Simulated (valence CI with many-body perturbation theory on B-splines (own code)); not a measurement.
## Level structure of Md⁸⁸⁺

Calculated by relativistic CI+MBPT: three valence electrons over a frozen Dirac-Fock core [Ne], a basis of 11 s, 11 p, 10 d, 8 f, 5 g, 2 h functions for each j, with the one-electron correlation potential Σ1 (screened to all orders), the two-electron term Σ2, the three-electron term Σ3, Breit, model QED; selected single and double excitations, second order for the rest, scaled by the run's own slope (own B-spline code, finite nucleus).

The last digits are not significant, and no measured levels were compared; by estimate large intervals hold to a few tenths of a per cent, small ones and those within an open d or f shell to about a per cent.

Levels 46 to 90 of 156, with energies above the lowest level, (3s^2 3p1/2) J=1/2. "Leading %" is the weight of the configuration and term that name the level; weights of strongly mixed levels are sums over their largest components and can fall short. In the jj column 3d3/2^4 stands for four electrons in 3d with j = 3/2. Lifetimes count E1, E2, E3, M1 and M2 decay at the calculated energies, and are blank where another channel may lead or the interval is too uncertain; long ones can be off by a factor of two.

| No. | Configuration | Term | J | E (× 10³ cm⁻¹) | Leading % | Lifetime | Second component | Leading jj |
| --- | --- | --- | --- | --- | --- | --- | --- | --- |
| 46 | 3s.3d2 | 4F | 5/2 | 35306 | 25 | 8.75 fs | 17 % 3s.3d2 2D | 3s 3d3/2^2 (59 %) |
| 47 | 3s.3p.3d | 2F° | 7/2 | 35381 | 70 | 18.5 fs | 18 % 3s.3p.3d 4D° | 3s 3p3/2 3d5/2 (100 %) |
| 48 | 3s.3p.3d | 2P° | 1/2 | 35463 | 82 | 295 fs | 9 % 3s.3p.3d 4D° | 3s 3p3/2 3d5/2 (99 %) |
| 49 | 3s.3d2 | 4P | 1/2 | 35517 | 38 | 8.98 fs | 26 % 3s.3d2 2S | 3s 3d3/2^2 (72 %) |
| 50 | 3s.3p.3d | 2P° | 3/2 | 35606 | 72 | 17.9 fs | 10 % 3s.3p.3d 4P° | 3s 3p3/2 3d5/2 (100 %) |
| 51 | 3s.3p.3d | 2D° | 5/2 | 35625 | 61 | 18.7 fs | 22 % 3s.3p.3d 2F° | 3s 3p3/2 3d5/2 (98 %) |
| 52 | 3p.3d2 | 4G° | 5/2 | 36954 | 50 | 98.7 fs | 37 % 3p.3d2 2F° | 3p1/2 3d3/2^2 (100 %) |
| 53 | 3p2.3d | 4D | 7/2 | 37311 | 48 | 32.4 fs | 27 % 3p2.3d 4F | 3p1/2 3p3/2 3d5/2 (93 %) |
| 54 | 3p2.3d | 2G | 9/2 | 37358 | 54 | 83.4 fs | 28 % 3p2.3d 4F | 3p1/2 3p3/2 3d5/2 (82 %) |
| 55 | 3p2.3d | 2P | 3/2 | 37443 | 50 | 39.5 fs | 19 % 3p2.3d 4P | 3p1/2 3p3/2 3d5/2 (90 %) |
| 56 | 3p2.3d | 2D | 5/2 | 37467 | 38 | 61.7 fs | 14 % 3p2.3d 2F | 3p1/2 3p3/2 3d5/2 (81 %) |
| 57 | 3p.3d2 | 2P° | 1/2 | 37507 | 50 | 29.4 fs | 36 % 3p.3d2 4D° | 3p1/2 3d3/2^2 (100 %) |
| 58 | 3p.3d2 | 2D° | 3/2 | 37520 | 43 | 15.1 fs | 32 % 3p.3d2 4F° | 3p1/2 3d3/2^2 (100 %) |
| 59 | 3s.3d2 | 4F | 7/2 | 37553 | 36 | 55.7 fs | 29 % 3p2.3d 2F | 3p1/2 3p3/2 3d5/2 (51 %) |
| 60 | 3p2.3d | 4P | 5/2 | 37640 | 43 | 29.4 fs | 28 % 3p2.3d 2F | 3p1/2 3p3/2 3d5/2 (90 %) |
| 61 | 3p2.3d | 2P | 1/2 | 37735 | 36 | 117 fs | 30 % 3p2.3d 2S | 3p1/2 3p3/2 3d5/2 (71 %) |
| 62 | 3s.3d2 | 4F | 5/2 | 37743 | 56 | 25.3 fs | 17 % 3s.3d2 4P | 3s 3d3/2 3d5/2 (95 %) |
| 63 | 3p2.3d | 2D | 3/2 | 37807 | 44 | 31.0 fs | 15 % 3p2.3d 4D | 3p1/2 3p3/2 3d5/2 (81 %) |
| 64 | 3s.3d2 | 4P | 3/2 | 37828 | 76 | 29.6 fs | 11 % 3s.3d2 2D | 3s 3d3/2 3d5/2 (98 %) |
| 65 | 3s.3d2 | 4F | 7/2 | 37833 | 40 | 22.9 fs | 25 % 3s.3d2 2G | 3s 3d3/2 3d5/2 (64 %) |
| 66 | 3s.3d2 | 2G | 9/2 | 37991 | 60 | 16.5 fs | 22 % 3s.3d2 4F | 3s 3d3/2 3d5/2 (81 %) |
| 67 | 3s.3d2 | 2G | 7/2 | 38073 | 54 | 17.6 fs | 21 % 3s.3d2 2F | 3s 3d3/2 3d5/2 (80 %) |
| 68 | 3s.3d2 | 2F | 5/2 | 38079 | 40 | 14.6 fs | 25 % 3s.3d2 4P | 3s 3d3/2 3d5/2 (75 %) |
| 69 | 3s.3d2 | 2P | 3/2 | 38176 | 35 | 14.5 fs | 19 % 3s.3d2 2D | 3s 3d3/2 3d5/2 (73 %) |
| 70 | 3s.3d2 | 2P | 1/2 | 38279 | 46 | 13.6 fs | 24 % 3s.3d2 4P | 3s 3d3/2 3d5/2 (70 %) |
| 71 | 3p.3d2 | 4G° | 7/2 | 39849 | 53 | 618 fs | 16 % 3p.3d2 2G° | 3p1/2 3d3/2 3d5/2 (100 %) |
| 72 | 3p.3d2 | 2D° | 5/2 | 39886 | 24 | 324 fs | 23 % 3p.3d2 4F° | 3p1/2 3d3/2 3d5/2 (100 %) |
| 73 | 3p.3d2 | 4D° | 3/2 | 39967 | 41 | 452 fs | 19 % 3p.3d2 2D° | 3p1/2 3d3/2 3d5/2 (100 %) |
| 74 | 3p.3d2 | 4P° | 1/2 | 40010 | 50 | 564 fs | 28 % 3p.3d2 4D° | 3p1/2 3d3/2 3d5/2 (100 %) |
| 75 | 3p.3d2 | 2H° | 9/2 | 40018 | 56 | 707 fs | 31 % 3p.3d2 2G° | 3p1/2 3d3/2 3d5/2 (100 %) |
| 76 | 3p.3d2 | 2D° | 5/2 | 40344 | 28 | 23.0 fs | 17 % 3p.3d2 4D° | 3p1/2 3d3/2 3d5/2 (100 %) |
| 77 | 3p.3d2 | 2F° | 7/2 | 40406 | 50 | 24.0 fs | 29 % 3p.3d2 2G° | 3p1/2 3d3/2 3d5/2 (100 %) |
| 78 | 3s.3d2 | 4F | 9/2 | 40463 | 75 | 308 fs | 25 % 3s.3d2 2G | 3s 3d5/2^2 (99 %) |
| 79 | 3p.3d2 | 2P° | 3/2 | 40479 | 34 | 21.6 fs | 23 % 3p.3d2 4D° | 3p1/2 3d3/2 3d5/2 (100 %) |
| 80 | 3s.3d2 | 2D | 5/2 | 40653 | 50 | 269 fs | 42 % 3s.3d2 4P | 3s 3d5/2^2 (99 %) |
| 81 | 3s.3d2 | 2F | 7/2 | 40751 | 63 | 235 fs | 20 % 3s.3d2 2G | 3s 3d5/2^2 (98 %) |
| 82 | 3s.3d2 | 2D | 3/2 | 40821 | 44 | 215 fs | 43 % 3s.3d2 2P | 3s 3d5/2^2 (98 %) |
| 83 | 3s.3d2 | 2S | 1/2 | 41040 | 63 | 216 fs | 22 % 3s.3d2 4P | 3s 3d5/2^2 (99 %) |
| 84 | 3p.3d2 | 4D° | 7/2 | 42868 | 41 | 339 fs | 28 % 3p.3d2 2F° | 3p1/2 3d5/2^2 (100 %) |
| 85 | 3p.3d2 | 2G° | 9/2 | 42939 | 37 | 397 fs | 26 % 3p.3d2 4G° | 3p1/2 3d5/2^2 (100 %) |
| 86 | 3p.3d2 | 2P° | 3/2 | 43014 | 30 | 309 fs | 24 % 3p.3d2 2D° | 3p1/2 3d5/2^2 (100 %) |
| 87 | 3p.3d2 | 2F° | 5/2 | 43054 | 39 | 335 fs | 29 % 3p.3d2 2D° | 3p1/2 3d5/2^2 (100 %) |
| 88 | 3p.3d2 | 2P° | 1/2 | 43357 | 70 | 266 fs | 21 % 3p.3d2 4D° | 3p1/2 3d5/2^2 (100 %) |
| 89 | 3p3 | 2P° | 3/2 | 46271 | 50 | 7.89 fs | 28 % 3p3 2D° | 3p3/2^3 (100 %) |
| 90 | 3p2.3d | 2D | 3/2 | 48593 | 31 | 8.55 fs | 27 % 3p2.3d 4P | 3p3/2^2 3d3/2 (100 %) |

Where two levels of one J and parity lie close, their mixing, g and order are uncertain.

A run of the calculation behind this needed 65 s on one thread of Arm Neoverse V1. The host was shared, so the time is rough.
